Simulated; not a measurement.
Pa XLIV, 48 electrons, occupied as [Kr] 4d10 4f2.

Method: Dirac Kohn-Sham, PBE, spin-unpolarised, spherical densities, finite nucleus; open shells fill j = l - 1/2 first; Fermi nuclear charge, rms radius 5.6995 fm; computed with a radial shooting solver on a logarithmic mesh with Libxc functionals.

Energy parts (eV):
total: -711402.00
kinetic: 871382.39
electron-nucleus: -1740502.96
Hartree: 168394.58
exchange-correlation: -10676.01

Orbitals (lengths in bohr, moments of r in powers of bohr; r(max) is where P^2 peaks):
| orbital | occ. | eigenvalue (eV) | <1/r> | <r> | r(max) | <r^4> |
|---|---|---|---|---|---|---|
| 1s1/2 | 2 | -114490.4 | 120.1 | 0.01388 | 0.008290 | 2.080e-07 |
| 2s1/2 | 2 | -22808.98 | 30.30 | 0.05750 | 0.04938 | 0.00002838 |
| 2p1/2 | 2 | -22072.35 | 30.28 | 0.04661 | 0.03532 | 0.00001625 |
| 2p3/2 | 4 | -18447.43 | 22.50 | 0.05669 | 0.04413 | 0.00003016 |
| 3s1/2 | 2 | -7105.692 | 11.11 | 0.1489 | 0.1390 | 0.0009836 |
| 3p1/2 | 2 | -6770.656 | 11.02 | 0.1399 | 0.1287 | 0.0008330 |
| 3p3/2 | 4 | -5927.127 | 8.974 | 0.1575 | 0.1460 | 0.001291 |
| 3d3/2 | 4 | -5392.623 | 8.857 | 0.1359 | 0.1124 | 0.0008142 |
| 3d5/2 | 6 | -5220.220 | 8.441 | 0.1411 | 0.1170 | 0.0009224 |
| 4s1/2 | 2 | -3000.861 | 5.063 | 0.3090 | 0.3012 | 0.01628 |
| 4p1/2 | 2 | -2850.264 | 4.975 | 0.3052 | 0.2961 | 0.01603 |
| 4p3/2 | 4 | -2595.750 | 4.280 | 0.3338 | 0.3257 | 0.02260 |
| 4d3/2 | 4 | -2357.683 | 4.145 | 0.3232 | 0.3099 | 0.02120 |
| 4d5/2 | 6 | -2306.953 | 4.003 | 0.3312 | 0.3179 | 0.02318 |
| 4f5/2 | 2 | -2016.018 | 3.809 | 0.3035 | 0.2601 | 0.01741 |
| 4f7/2 | 0 | -2000.945 | 3.757 | 0.3070 | 0.2633 | 0.01808 |

The highest occupied level is 4f5/2 at -2016.0 eV. For comparison, the ionisation energy in NIST's Atomic Spectra Database is 2060 eV (theoretical). In exact Kohn-Sham theory the highest level is minus the ionisation energy, but local and semilocal functionals leave it too shallow, through self-interaction and a potential that decays too fast; potentials with the right tail come closer. The density falls to 0.001 e/bohr^3 at r = 0.95 bohr. Summed over all electrons, <r^2> = 2.841 bohr^2, which gives a Langevin (diamagnetic) susceptibility term of -2.25 x 10^-6 cm^3/mol. The electron density at the nucleus is 5.716e+06 e/bohr^3.

Beside tabulated values, note that spin-unpolarised runs miss the spin-polarisation part of the exchange energy of open shells.

The calculation behind this took 0.21 s on one thread (processor not recorded).
